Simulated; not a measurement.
Reaction (redistribution): `C=C(C)BC` + `[SiH3]/C=C/Br` → `CB/C=C/Br` + `C=C(C)[SiH3]`

Isolated molecules relaxed with PBE0-D4/def2-TZVP; ΔE leaves out vibrations. CCSD(T)/CBS adds triple-zeta CCSD(T) − MP2 to the extrapolated MP2 energy (def2 sets, frozen cores). Double bonds are as drawn, so ΔE can hold a change between cis and trans. DFT in def2-TZVPP. For Br outer-core shells are correlated without core-valence functions, which leaves a few kJ/mol of doubt a bond. Scalar relativity is left out up to krypton. Each species was taken in one conformer, which may not be the lowest.

`C=C(C)BC`:

Z-matrix (Å, degrees):
```
C
C 1 1.501
H 1 1.094 2 111.0
H 1 1.094 2 111.0 3 -118.0
H 1 1.093 2 112.1 3 121.0
B 2 1.551 1 121.6 3 59.2
C 2 1.340 1 121.0 3 -120.8
C 6 1.559 2 124.7 1 0.6
H 6 1.203 2 116.8 1 179.6
H 7 1.085 2 120.8 1 -180.0
H 7 1.089 2 122.5 1 0.1
H 8 1.099 6 108.1 2 114.2
H 8 1.092 6 115.9 2 -6.9
H 8 1.096 6 110.9 2 -131.8
```

`[SiH3]/C=C/Br`:

```xyz
9

Si    0.108    1.176   -0.697
C    -0.562   -0.345    0.141
C     0.243   -1.198    0.753
Br   -0.346   -2.762    1.626
H    -0.483    2.400   -0.095
H     1.584    1.200   -0.532
H    -0.233    1.162   -2.144
H    -1.631   -0.544    0.132
H     1.319   -1.087    0.815
```

`CB/C=C/Br`:

Cartesian coordinates in Å:
```
C 0.582 -1.353 0.618
B -0.724 -0.525 0.420
C -0.816 0.841 -0.299
C 0.267 1.421 -0.813
Br 0.265 3.072 -1.703
H 0.726 -1.548 1.688
H 0.445 -2.347 0.175
H 1.507 -0.929 0.222
H -1.744 -0.982 0.859
H -1.767 1.357 -0.400
H 1.260 0.993 -0.767
```

`C=C(C)[SiH3]`:

Cartesian coordinates in Å:
```
C -1.432 -0.714 0.096
C -0.259 -0.084 0.130
C 0.213 0.650 1.349
Si 0.844 -0.106 -1.378
H -1.775 -1.245 -0.786
H -2.099 -0.722 0.956
H 1.166 0.248 1.707
H -0.512 0.584 2.164
H 0.386 1.709 1.130
H 1.123 1.283 -1.840
H 0.189 -0.868 -2.472
H 2.156 -0.734 -1.055
```

(1) Is it downhill or uphill in electronic energy at CCSD(T)/CBS, and by how much? (Best estimate.)

(2) What do these levels give: r2SCAN-D4, B2PLYP, PBE, CCSD(T)/def2-TZVPP, HF/def2-QZVPP, CCSD/CBS(def2)? (An estimate is asked.)

Largest T1 diagnostic among the species: 0.011.

Results:

(1) The calculation gave: Nearly level: ΔE = +0.2 kJ/mol.

(2) The calculation gave: r2SCAN-D4 -2.3, B2PLYP -0.8, PBE -2.9, CCSD(T)/def2-TZVPP 0.0, HF/def2-QZVPP 1.9, CCSD/CBS(def2) 0.6 kJ/mol.

Wall-clock times of runs on species here (9 to 14 atoms): PBE0-D4/def2-TZVPP single point (4 runs), 2.5 to 4.4 s each on 2 to 4 threads; r2SCAN-D4/def2-TZVPP single point (4 runs), 4.4 to 7 s each on 2 to 4 threads; PBE0-D4/def2-TZVP relaxation (4 runs), 24 to 55 s each on 2 to 4 threads; MP2/def2-QZVPP single point (4 runs), 29 to 37 s each on 2 to 4 threads; PBE0-D4/def2-TZVP vibrational analysis, 3 min on 2 threads; CCSD(T)/def2-TZVPP single point (4 runs), 2.8 to 4.4 min each on 2 to 4 threads. They ran on various Arm Neoverse and Intel Xeon processors. The hosts were shared with other jobs. The program was a development build.
